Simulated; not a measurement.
System: C2H7AlO (charge 0, singlet). SMILES: [CH3][Al]([CH3])[OH]
Structure (B3LYP-D3(BJ)/def2-TZVP minimum search):
```xyz
11

C      1.7789    -0.7420     0.1083
Al    -0.0081     0.0485    -0.0045
C     -1.6499    -1.0012     0.0396
O     -0.2085     1.7391    -0.1494
H      1.9033    -1.2902     1.0475
H      2.5830    -0.0054     0.0479
H      1.9354    -1.4693    -0.6945
H     -2.5387    -0.3714    -0.0275
H     -1.6839    -1.7191    -0.7856
H     -1.7218    -1.5872     0.9610
H      0.5212     2.3589    -0.1823
```
Charge 0, spin multiplicity 1.

Computed values are from the program. Valence correlation only, unless marked. Open shells are spin-unrestricted. No spin-orbit coupling. No relativistic terms. Basis-set limits of correlation are two-point, X^-3; Hartree-Fock from the larger set. [CCSD(T)-MP2]/basis is that difference in the basis named.

What is the dipole moment at CCSD(T)/aug-cc-pV(D+d)Z?

1.26 D.

What is the vertical ionisation energy (to the doublet) at RI-MP2/CBS(aug-cc-pV(T+d)Z,aug-cc-pV(Q+d)Z)+[CCSD(T)-MP2]/aug-cc-pV(T+d)Z?

10.16 eV.

What is the T1 diagnostic at CCSD/aug-cc-pV(Q+d)Z?

0.011.

What is the total energy at CCSD(T)/CBS(aug-cc-pV(T+d)Z,aug-cc-pV(Q+d)Z)?

-397.5748 Eh.

What is the atomisation energy De at CCSD(T)/CBS(aug-cc-pV(T+d)Z,aug-cc-pV(Q+d)Z)?

977.6 kcal/mol.
